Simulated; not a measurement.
Reaction (ligand exchange at a B–C bond): `CBC(F)Cl` + `CC(=O)O` → `CBOC(C)=O` + `FCCl`

Program: an electronic-structure code. Geometries: PBE0-D4/def2-TZVP. ΔE: electronic, gas phase. CCSD(T)/CBS adds triple-zeta CCSD(T) − MP2 to the extrapolated MP2 energy (def2 sets, frozen cores). This one scheme is used for every species. Functionals use def2-TZVPP. Each species was taken in one conformer, which may not be the lowest. Close contacts that the SMILES don't draw, and that count in the energies: Cl···B 2.39 Å in `CBC(F)Cl`.

`CBC(F)Cl`:

Cartesian coordinates in Å:
```
C -1.344 -0.037 -0.256
B -0.010 0.552 0.276
C 1.368 -0.104 -0.073
F 1.417 -0.988 -1.096
Cl 1.306 -1.005 1.515
H -2.151 0.011 0.478
H -1.657 0.614 -1.086
H -1.265 -1.049 -0.653
H 0.042 1.539 0.949
H 2.294 0.468 -0.055
```

`CC(=O)O`:

Cartesian coordinates in Å:
```
C -0.914 -0.274 0.109
C 0.395 0.372 -0.214
O 0.548 1.370 -0.862
O 1.428 -0.309 0.317
H -0.925 -1.297 -0.273
H -1.041 -0.331 1.192
H -1.723 0.300 -0.334
H 2.231 0.169 0.064
```

`CBOC(C)=O`:

Cartesian coordinates in Å:
```
C 0.752 -2.294 -0.507
B -0.277 -1.188 -0.142
O 0.145 0.122 -0.143
C -0.720 1.175 -0.010
C -0.036 2.358 0.593
O -1.855 1.130 -0.373
H 1.755 -1.918 -0.717
H 0.808 -3.044 0.289
H 0.392 -2.840 -1.388
H -1.407 -1.423 0.170
H -0.727 3.194 0.658
H 0.830 2.628 -0.015
H 0.340 2.100 1.586
```

`FCCl`:

```xyz
5

F    -0.016    0.065    1.356
C     0.035    0.131    0.004
Cl   -0.371   -1.435   -0.707
H     1.049    0.383   -0.305
H    -0.697    0.856   -0.348
```

```csv
species,ωB97M-V energy (Eh)
`CBC(F)Cl`,-664.09669
`CC(=O)O`,-229.10750
`CBOC(C)=O`,-293.89279
`FCCl`,-599.34860
```

Task: Work out ΔE.

Result: ΔE = (-293.89279) + (-599.34860) − (-664.09669) − (-229.10750) = -0.03720 Eh = -1.01 eV. CCSD(T)/CBS gives -1.05 eV.

Largest T1 diagnostic among the species: 0.015.

From PBE to PBE0 (25 % exact exchange), in def2-TZVPP and without D4, ΔE moves by −0.06 eV. The D4 term adds +0.03 eV with B3LYP and +0.02 eV with PBE0; it sums over pairs of atoms, weighted by their polarisabilities, and B3LYP, whose exchange is more repulsive, gets the larger term. In def2-TZVPP, CCSD(T) changes the Hartree–Fock value by +0.22 eV (the triples alone add +0.04 eV) and MP2 changes it by +0.24 eV.

B3LYP here is the variant with VWN-RPA as its local correlation; programs differ in this.

Wall times of runs on species here (5 to 13 atoms): PBE0-D4/def2-TZVPP single point (4 runs), 0.6 to 1.9 s each; B97M-V/def2-TZVPP single point (3 runs), 2.2 to 3.9 s each; wB97M-V/def2-TZVPP single point (4 runs), 2.4 to 7 s each; PBE0-D4/def2-TZVP relaxation (3 runs), 22 to 32 s each; PBE0-D4/def2-TZVP vibrational analysis (3 runs), 9.5 s to 1.9 min each; CCSD(T)/def2-TZVPP single point (4 runs), 2.4 s to 2.8 min each. They ran on 2 to 4 threads of Arm Neoverse V2 or Intel Xeon 6975P-C (where recorded). Some hosts were shared, so the times are rough. The program was a development build.
